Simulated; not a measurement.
**Abstraction of Cl: In(CH3)Cl2 + C2HF2 → In(CH3)Cl + C2HClF2**

Gas-phase species: In(CH3)Cl2, singlet; C2HF2 `[CH]=C(F)F`, doublet; In(CH3)Cl, doublet; C2HClF2 `FC(F)=CCl`, singlet. A radical takes Cl: the energy is the difference in strength between the In–Cl bond broken and the C–Cl bond made.

Shapes, held fixed at every level: PBE0-D4/def2-TZVP. Programs: an electronic-structure code. Electronic energies: no zero-point or thermal term.

**Question.** Estimate ΔE of this reaction.

**Answer.** B2PLYP/def2-TZVPP gives ΔE = -20.5 kJ/mol; the levels span -37.6 to +37.6. They disagree on the sign: 1 of 7 are positive. The median of the levels is -13.0. No measured value is set beside it here. Spin contamination: C2HF2 (⟨S²⟩ up to 0.90), In(CH3)Cl (⟨S²⟩ up to 0.78). Open shells run unrestricted. For atoms past krypton def2 sets carry core potentials with scalar relativity. Outer-core shells of In are correlated, in sets that cover them unevenly. Core time is wall time times threads, on shared x86 and Arm servers, and rough.

```tsv
level	kind	ΔE (kJ/mol)	core time (sum over the molecules)
HF/def2-TZVPP	Hartree–Fock	+37.6	–
PBE-D4/def2-TZVPP	GGA	-37.6	28 s
r2SCAN-D4/def2-TZVPP	meta-GGA	-12.8	62 s
BHLYP-D4/def2-TZVPP	global hybrid	-9.0	38 s
wB97M-V/def2-TZVPP	range-separated hybrid	-18.1	1.9 min
wB97X-V/def2-TZVPP	range-separated hybrid	-13.0	87 s
B2PLYP/def2-TZVPP	double hybrid	-20.5	56 s
```

Timing: 31 timed runs behind this (inputs of 5 to 7 atoms) took 1.4 s to 3.1 min of wall time each (median 6 s), on 2 to 4 threads of Arm Neoverse V1 or Intel Xeon Platinum 8488C (where recorded). Some hosts were shared with other jobs. The program was a development build.
